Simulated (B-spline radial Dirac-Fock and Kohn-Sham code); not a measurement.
## Dipole and non-dipole photoemission parameters of Po 4f5/2

System: neutral polonium, 1s2 2s2 2p6 3s2 3p6 3d10 4s2 4p6 4d10 4f14 5s2 5p6 5d10 6s2 6p4; threshold 184.0 eV (tabulated edge). Calculated with an atomic code on a B-spline grid, using Dirac-Hartree-Slater photoionisation with a Latter tail; cross sections with all multipoles, angular parameters from the dipole term and its interference with E2.

```
hν (eV)  σ (kb)      β       γ       δ
    200     126  0.575  -0.053  -0.014
    202     125  0.678  -0.040  -0.012
    205     124  0.867  -0.019  -0.008
    280     925  0.698   0.005   0.006
    300    1260  0.479  -0.002   0.007
    366       ?      ?       ?       ?
    453    1850  0.364  -0.017   0.014
    534    1580  0.473  -0.018   0.018
    585    1390  0.537  -0.017   0.021
    800     774  0.745  -0.001   0.034
    889     612  0.806   0.010   0.040
   1100     364  0.910   0.049   0.052
   2000    65.0  1.062   0.291   0.096
   2800    21.5  1.063   0.518   0.132
   3010    16.8  1.057   0.573   0.141
   3720    7.97  1.027   0.746   0.170
   7690   0.501  0.840   1.385   0.326
   8400   0.351  0.812   1.461   0.353
  12000  0.0799  0.700   1.754   0.480
  12100  0.0772  0.697   1.760   0.484
```

**Question.** Give the values at 366 eV.

**Answer.** σ = 1880 kb, β = 0.291, γ = -0.012, δ = 0.009.
